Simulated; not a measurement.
Reactions of `NC1(F)C=N1`.

Gas-phase electronic energies from the program, PBE0-D4/def2-TZVP geometries. CBS: MP2 limit from def2 TZ/QZ plus the TZ coupled-cluster correction, frozen cores. This one scheme is used for every species, atoms too. No spin–orbit coupling; open shells (•) take unrestricted orbitals. Spin–orbit coupling would lower the free atoms: a little for C, F. Bonds to Se are less sure, by a few kJ/mol each and by 10 to 20 or more in all where they break to atoms, as the def2 sets lack core-valence functions. Scalar relativity is left out up to krypton. One conformer a species, not always the lowest.

```json
{"reaction": "`NC1(F)C=N1` → 2 C• + F• + 3 H• + 2 N•", "CCSD(T)/CBS(def2) (kJ/mol)": "?"}
{"reaction": "`NC1(F)C=N1` + H₂Se → `FC1([SeH])C=N1` + NH₃", "CCSD(T)/CBS(def2) (kJ/mol)": "9"}
{"reaction": "`NC1(F)C=N1` → `FC1=NCN1`", "CCSD(T)/CBS(def2) (kJ/mol)": "-49"}
{"reaction": "`NC1(F)C=N1` + H₂S → `FC1(S)C=N1` + NH₃", "CCSD(T)/CBS(def2) (kJ/mol)": "?"}
{"reaction": "`NC1(F)C=N1` → `C=NC(=N)F`", "CCSD(T)/CBS(def2) (kJ/mol)": "-98"}
{"reaction": "`NC1(F)C=N1` + H₂O → `NC1(O)C=N1` + H–F", "CCSD(T)/CBS(def2) (kJ/mol)": "-2"}
```

**Question.** Fill in the missing values. (Estimate.)

**Answer.** The calculation gave: `NC1(F)C=N1` → 2 C• + F• + 3 H• + 2 N•: +3152.8 kJ/mol; `NC1(F)C=N1` + H₂S → `FC1(S)C=N1` + NH₃: +7.1 kJ/mol.

Largest T1 diagnostic: 0.014, for `C=NC(=N)F`.

Wall-clock times of runs on species here (2 to 9 atoms): PBE0-D4/def2-TZVP relaxation (11 runs), 0.6 to 39 s each; PBE0-D4/def2-TZVP vibrational analysis (11 runs), 0.8 s to 2 min each. They ran on 2 to 4 threads of various AMD EPYC and Arm Neoverse processors (where recorded). Some hosts were shared, and the program was a development build.
